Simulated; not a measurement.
The tin ion Sn3+, 47 electrons, occupied as [Kr] 4d10 5s1.

Calculated with a radial shooting solver on a logarithmic mesh with Libxc functionals: Dirac Kohn-Sham, PBE, spin-unpolarised, spherical densities, point nucleus.

Energy parts (eV):
| part | energy |
|---|---|
| total | -168087.371 |
| kinetic | 176998.674 |
| electron-nucleus | -406645.691 |
| Hartree | 66034.881 |
| exchange-correlation | -4475.235 |

Orbitals (lengths in bohr, moments of r in powers of bohr; r(max) is where P^2 peaks):
[
 {"orbital": "1s1/2", "occ.": "2", "eigenvalue (eV)": "-29025.15", "r(max)": "0.01877", "<r^4>": "3.406e-06", "<r>": "0.02905", "<r^2>": "0.001143"},
 {"orbital": "2s1/2", "occ.": "2", "eigenvalue (eV)": "-4405.598", "r(max)": "0.1062", "<r^4>": "0.0005913", "<r>": "0.1251", "<r^2>": "0.01851"},
 {"orbital": "2p1/2", "occ.": "2", "eigenvalue (eV)": "-4117.045", "r(max)": "0.08180", "<r^4>": "0.0003812", "<r>": "0.1058", "<r^2>": "0.01376"},
 {"orbital": "2p3/2", "occ.": "4", "eigenvalue (eV)": "-3886.398", "r(max)": "0.08632", "<r^4>": "0.0004481", "<r>": "0.1112", "<r^2>": "0.01506"},
 {"orbital": "3s1/2", "occ.": "2", "eigenvalue (eV)": "-874.1213", "r(max)": "0.3077", "<r^4>": "0.02646", "<r>": "0.3391", "<r^2>": "0.1316"},
 {"orbital": "3p1/2", "occ.": "2", "eigenvalue (eV)": "-756.9302", "r(max)": "0.2941", "<r^4>": "0.02568", "<r>": "0.3299", "<r^2>": "0.1265"},
 {"orbital": "3p3/2", "occ.": "4", "eigenvalue (eV)": "-714.8110", "r(max)": "0.3044", "<r^4>": "0.02914", "<r>": "0.3411", "<r^2>": "0.1350"},
 {"orbital": "3d3/2", "occ.": "4", "eigenvalue (eV)": "-507.7592", "r(max)": "0.2494", "<r^4>": "0.02492", "<r>": "0.3125", "<r^2>": "0.1160"},
 {"orbital": "3d5/2", "occ.": "6", "eigenvalue (eV)": "-499.0657", "r(max)": "0.2523", "<r^4>": "0.02593", "<r>": "0.3161", "<r^2>": "0.1185"},
 {"orbital": "4s1/2", "occ.": "2", "eigenvalue (eV)": "-163.3382", "r(max)": "0.7459", "<r^4>": "0.8547", "<r>": "0.8183", "<r^2>": "0.7578"},
 {"orbital": "4p1/2", "occ.": "2", "eigenvalue (eV)": "-124.3714", "r(max)": "0.7720", "<r^4>": "1.128", "<r>": "0.8648", "<r^2>": "0.8543"},
 {"orbital": "4p3/2", "occ.": "4", "eigenvalue (eV)": "-116.7933", "r(max)": "0.7966", "<r^4>": "1.291", "<r>": "0.8942", "<r^2>": "0.9133"},
 {"orbital": "4d3/2", "occ.": "4", "eigenvalue (eV)": "-55.6846", "r(max)": "0.8803", "<r^4>": "3.279", "<r>": "1.073", "<r^2>": "1.358"},
 {"orbital": "4d5/2", "occ.": "6", "eigenvalue (eV)": "-54.6221", "r(max)": "0.8897", "<r^4>": "3.446", "<r>": "1.086", "<r^2>": "1.392"},
 {"orbital": "5s1/2", "occ.": "1", "eigenvalue (eV)": "-35.9534", "r(max)": "1.894", "<r^4>": "37.39", "<r>": "2.121", "<r^2>": "5.047"}
]

The highest occupied level is 5s1/2 at -35.953 eV. The density falls to 0.001 e/bohr^3 at r = 3.33 bohr. Summed over all electrons, <r^2> = 28.07 bohr^2, which gives a Langevin (diamagnetic) susceptibility term of -22.2 x 10^-6 cm^3/mol.

The calculation behind this took 0.1 s of wall time on one thread (processor not recorded).
